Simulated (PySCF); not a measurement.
Structure from 2D NMR

Compound of formula C4H11NOSi. Correlations simulated from computed shifts and the bond graph:

HSQC (one-bond C–H):
| δH | δC |
| --- | --- |
| 3.91 | 51.9 |
| 1.82 | 28.3 |
| 1.71 | 12.7 |
| 1.40 | 28.3 |
| 1.27 | 12.7 |

COSY cross peaks (H two or three bonds apart, from the bond graph; peaks can be absent where the dihedral angle is near 90°):
| δH | δH |
| --- | --- |
| 1.82 | 1.71 |
| 1.82 | 1.40 |
| 1.82 | 1.27 |
| 1.71 | 1.40 |
| 1.71 | 1.27 |
| 1.40 | 1.27 |

HMBC (two and three bonds, from the bond graph):
| δH | δC |
| --- | --- |
| 1.82 | 28.3, 12.7 |
| 1.71 | 28.3 |
| 1.40 | 28.3, 12.7 |
| 1.27 | 28.3 |

- PBE0/pcSseg-1 with gauge-including orbitals
- coordinates at the GFN2-xTB level
- run in PySCF
- one computed conformer, non-relativistic Hamiltonian, in vacuum, one averaged value for each set of equivalent atoms

Shifts are taken against calculated references (same method and geometry level): TMS for ¹H (σ = 31.72 ppm), ¹³C (σ = 186.93 ppm).

Exchangeable hydrogens are left out of these lists.

**Question.** Assemble the structure.

**Answer.** SMILES CO[Si]1(N)CCC1.

Atoms are numbered as in `[CH3:1][O:2][Si:3]1([NH2:4])[CH2:5][CH2:6][CH2:7]1`. Hydrogens are named by the atom that carries them.

- δC 51.9 is C1, a methyl carbon bonded to O (δH 3.91).
- δC 28.3 is C5/C7, an sp3 CH2 bonded to Si (δH 1.82, 1.40).
- δC 12.7 is C6, an sp3 CH2 in a ring (δH 1.71, 1.27).
- COSY links 1.82–1.71, 1.82–1.40, 1.82–1.27, 1.71–1.40, 1.71–1.27, 1.40–1.27.

This is the structure that produced the data.

OH/NH shifts are gas-phase values; hydrogen bonding in solution moves them, usually downfield. Shifts are as computed. Against solution values, carbons near 30 ppm lie about +3 ppm off and those near 130 ppm about +5 ppm. Of 1211 compounds with measured shifts, 218 miss one by over three times the rms of a fit or turn the order of signals round; such compounds aren't used in these exercises.

The PBE0/pcSseg-1 NMR shielding run behind this (18 atoms in its input) took 51 s (wall time) on one thread of Arm Neoverse N1, with a peak memory of 0.82 GiB. The host was shared with other jobs.
